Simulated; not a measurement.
Start from `C#CB(C)CCl` and change one atom or group to get `CB(N)CCl`.

PBE0-D4/def2-TZVP geometries, multiplicity 1. Each molecule was computed in one conformer, which needn't be the lowest.

| property | `C#CB(C)CCl` |
| --- | --- |
| HOMO–LUMO gap (PBE/def2-TZVPP) / eV | 3.95 |
| HOMO–LUMO gap (PBE0/def2-TZVPP) / eV | 6.13 |
| HOMO–LUMO gap (B3LYP/def2-TZVPP) / eV | 5.72 |
| LUMO energy (PBE/def2-TZVPP) / eV | -2.66 |
| size of the dipole moment (ωB97M-V/def2-TZVPP) / D | 1.63 |
| LUMO energy (ωB97M-V/def2-TZVPP) / eV | 0.28 |

Question: What does the change do to each property? (Estimate.)

Answer: Computed: 
| property | `CB(N)CCl` | shift |
| --- | --- | --- |
| HOMO–LUMO gap (PBE/def2-TZVPP) / eV | 5.49 | 1.54 |
| HOMO–LUMO gap (PBE0/def2-TZVPP) / eV | 7.90 | 1.77 |
| HOMO–LUMO gap (B3LYP/def2-TZVPP) / eV | 7.42 | 1.70 |
| LUMO energy (PBE/def2-TZVPP) / eV | -0.92 | 1.74 |
| size of the dipole moment (ωB97M-V/def2-TZVPP) / D | 2.88 | 1.25 |
| LUMO energy (ωB97M-V/def2-TZVPP) / eV | 1.83 | 1.55 |

With PBE0 the HOMO rises by 0.06 eV and the LUMO rises by 1.84 eV, so the gap widens by about 1.78 eV. PBE moves the HOMO by 0.20 eV and ωB97M-V by 0.01 eV. Dipoles are sizes alone; their direction can turn.

B3LYP here is the variant with VWN-RPA as its local correlation; programs differ in this.

Positive LUMOs are unbound, so they and the gaps depend on the basis.

Wall times of runs on species here (12 atoms): PBE0-D4/def2-TZVPP single point (2 runs), 2 to 4.1 s each; wB97M-V/def2-TZVPP single point (2 runs), 6 to 16 s each; PBE0-D4/def2-TZVP relaxation (2 runs), 14 to 39 s each. They ran on 4 threads of Arm Neoverse V1 or Intel Xeon 6975P-C. The hosts were shared, so the times are rough. The program was a development build.
